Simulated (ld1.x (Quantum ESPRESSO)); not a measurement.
# Logarithmic derivatives: Tb, RRKJ

- Element: Tb
- Generator: ld1.x (Quantum ESPRESSO) 7.5
- Type: norm-conserving RRKJ (Kleinman–Bylander form)
- Functional: PBE
- Relativity: scalar-relativistic
- Frozen core: [Kr] 4d10
- Valence charge: 19
- Reference configuration: 4f9 5s2 5p6 5d0 6s1 6p0 (charge +1)
- Partial waves: 5s (bound): rc 1.30 bohr; 5p (bound): rc 1.85 bohr; 5d (bound, empty): rc 2.80 bohr; 4f (bound): rc 1.15 bohr
- Local potential: all-electron potential smoothed inside 1.95 bohr (lloc = -1)
- Core correction: Bessel-smoothed model core inside 1.10 bohr
- rho0: 0.02

Occupied shells without a wave of their own: 6s. They enter only through the test configuration that unscreens the potential, and ld1.x also counts them in the model core charge.

The phase is arctan(r·u′/u) with u = r·R(r), unwrapped; energies in Ry, scanned from -6 to 5 Ry. A pole is an energy at which the radial function vanishes at the test radius. The pseudo phase is shifted by a multiple of π to meet the all-electron one at the reference energy, and phase errors are pseudo minus all-electron; the curves can meet again beyond the range given. Levels narrower than the energy grid can be missing from the lists of poles.

```csv
channel,radius (bohr),reference energy (Ry),"poles, all-electron","poles, pseudo",unbroken range about the reference energy with phases within 0.05 rad,phase error 1 Ry above the reference energy (rad)
s,3.06,-3.96,"-3.93, 1.61","-3.93, 1.73",below -0.7,+0.000
p,3.06,-2.30,"-2.18, 2.85","-2.18, 2.88",the whole range,+0.000
d,3.06,-0.51,0.14,0.14,below 1.9,+0.001
f,3.06,-0.69,"-0.66, 2.78","-0.66, 3.01",below 0.7,+0.012
```

ld1.x takes every shell without a wave as core, so the model core holds the 6s electrons as well and exchange and correlation see them twice. This cancels in the reference configuration, but the file is broken for other ones, and its errors say nothing about a proper core correction.

Phases in the f channel:

```
E (Ry)  all-electron  pseudo
 -6.00         1.440   1.440
 -5.48         1.434   1.434
 -4.96         1.427   1.427
 -4.44         1.419   1.419
 -3.92         1.410   1.410
 -3.40         1.399   1.399
 -2.88         1.385   1.385
 -2.36         1.368   1.368
 -1.84         1.343   1.344
 -1.32         1.305   1.306
 -0.80         1.151   1.152
 -0.28        -1.903  -1.900
  0.24        -2.074  -2.064
  0.76        -2.580  -2.519
  1.28        -3.939  -3.825
  1.80        -4.462  -4.415
  2.32        -4.630  -4.597
  2.84        -4.721  -4.689
  3.36        -4.794  -4.754
  3.88        -4.877  -4.814
  4.40        -5.024  -4.889
  4.92        -5.540  -5.020
```

The calculation behind this took 2.9 s of wall time on one thread (processor not recorded).
